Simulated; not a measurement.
The numbers below are computed, except where a source is named.
Kinetic energies: the exact non-interacting value of the Kohn-Sham orbitals and orbital-free approximations, in hartree. Species: Rb4+ [Ar] 3d10 4s2 4p3; Rb [Kr] 5s1; Rg [Rn] 5f14 6d10 7s1; Sc14+ [He] 2s2 2p3; Hs+ [Rn] 5f14 6d5 7s2. Level of theory: non-relativistic Kohn-Sham, r2SCAN, spin-polarised, spherical densities, point nucleus; meta-GGA in the generalised Kohn-Sham scheme (a radial shooting solver on a logarithmic mesh with Libxc functionals). Every spin shell is full or empty, so the densities are truly spherical. Functionals are evaluated on that one density, not self-consistently.

functional         Rb4+       Rb       Rg    Sc14+      Hs+
exact           2934.14  2938.53  40075.5  630.202  37553.0
Thomas-Fermi     2763.5   2768.1    38417   579.06    35986
von Weizsacker   1351.9   1350.2    12705   441.25    12017
TF + vW/9        2913.7   2918.1    39829   628.09    37321
LC94             2935.9   2940.5    40095   630.59    37572
APBEK            2938.1   2942.7    40099   630.96    37576
Perdew 92        2914.0   2918.4    39831   628.19    37324
Thakkar          2920.4   2924.9    39734   629.85    37236
Pearson          2903.6   2908.4    39781   614.20    37275
LKT              3570.1   3572.8    45722   868.31    42900
PG1              3436.8   3439.5    44464   829.84    41710
DePristo-Kress   2932.4   2937.0    39998   627.55    37482
Ernzerhof        2923.7   2928.0    39899   636.07    37388

Cost: 5 timed runs behind this needed 0.14 to 0.58 s of wall time each (median 0.32 s), on one thread (processor not recorded).
